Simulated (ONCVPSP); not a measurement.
## tin: ONCV pseudisation with PBE, scalar-relativistic reference atom.

Sn, optimised norm-conserving Vanderbilt (ONCV), made with ONCVPSP 4.0.1 (PBE, scalar-relativistic). Core [Kr] 4d10, reference 5s2 5p2. Waves: 5s: rc 1.65 bohr, ncon 5, nbas 9, qcut 5 1/bohr, 2 projectors, debl 2.6 Ha; 5p: rc 2.20 bohr, ncon 4, nbas 7, qcut 4.2 1/bohr, 2 projectors, debl 3.1 Ha; d scattering state at 0.06 Ha: rc 2.15 bohr, ncon 5, nbas 9, qcut 4.5 1/bohr, 2 projectors, debl 2.7 Ha. Local part: polynomial inside 1.20 bohr (lpopt 5, dvloc0 2 Ha). Core correction: polynomial model core, fcfact 0.3.

All-electron outer shells of the reference configuration (PBE, scalar-relativistic, ld1.x):

```tsv
shell	level (eV)	outermost node (bohr)	outermost maximum (bohr)
4p	-89.70	0.41	0.79
4d	-25.84	0.39	0.88
5s	-10.55	0.98	2.01
5p	-3.69	1.09	2.55
```

Problem. Does this generation succeed?

Solution. No. ONCVPSP 4.0.1 stopped with "ERROR pspot: first pseudo wave function has node, program will stop": the optimised pseudo-wave of the first projector has a node, so the radial equation cannot be inverted for a potential. It happened in the s channel.

Time and hardware: the ONCVPSP run behind this lasted 0.29 s of wall time on one thread (processor not recorded).
